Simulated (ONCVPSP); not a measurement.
Transferability test, ONCV potential for fermium (Fm)

fermium, optimised norm-conserving Vanderbilt (ONCV), made with ONCVPSP 4.0.1 (PBE, scalar-relativistic). Core [Xe] 4f14 5d10, reference 5f11 6s2 6p6 6d1 7s2. Waves: 6s+7s: rc 2.40 bohr, ncon 4, nbas 8, qcut 4.8 1/bohr, 3 projectors, debl 2.7 Ha; 6p: rc 2.20 bohr, ncon 5, nbas 9, qcut 6.1 1/bohr, 1 projector; 6d: rc 2.40 bohr, ncon 4, nbas 8, qcut 3.7 1/bohr, 3 projectors, debl 3.9 Ha; 5f: rc 0.90 bohr, ncon 4, nbas 9, qcut 10.9 1/bohr, 2 projectors, debl 1.5 Ha. Local part: polynomial inside 0.75 bohr (lpopt 5, dvloc0 0 Ha). Core correction: Teter function, fcfact 4.75, rcfact 1.05.

Energies are relative to the spin-unpolarised reference configuration 5f11 6s2 6p6 6d1 7s2; without spin polarisation the order of configurations can differ from experiment.

```tsv
valence configuration	charge	ΔE all-electron (eV)	error AE − PS (meV)
5f12 6s2 6p6 6d0 7s0	+2	12.987	-42
5f11 6s2 6p6 6d0 7s2	+1	4.810	-5.4
```

Question: What are ΔE and the potential's error for 5f12 6s2 6p6 6d0 7s2?

Answer: ΔE = -6.380 eV all-electron; the error (AE − PS) is -56 meV.

Question: What are ΔE and the potential's error for 5f12 6s2 6p6 6d0 7s1?

Answer: ΔE = 0.356 eV all-electron; the error (AE − PS) is -51 meV.

Levels in the configuration 5f11 6s2 6p6 6d0 7s2:

```csv
level,all-electron (eV),pseudo (eV)
5f,-17.725,-17.682
6s,-72.379,-72.315
6p,-36.120,-36.133
7s,-11.059,-11.056
```

Note: ghosts flagged at negative energy: s at -579.4 eV, p at -513.4 eV, f at -10262.6 eV; GHOST(+) flagged for d at 7.4 eV, s at 131.8 eV. A true bound ghost makes a file unfit for plane-wave use.

The ONCVPSP run behind this took 9 s of wall time on one thread (processor not recorded).
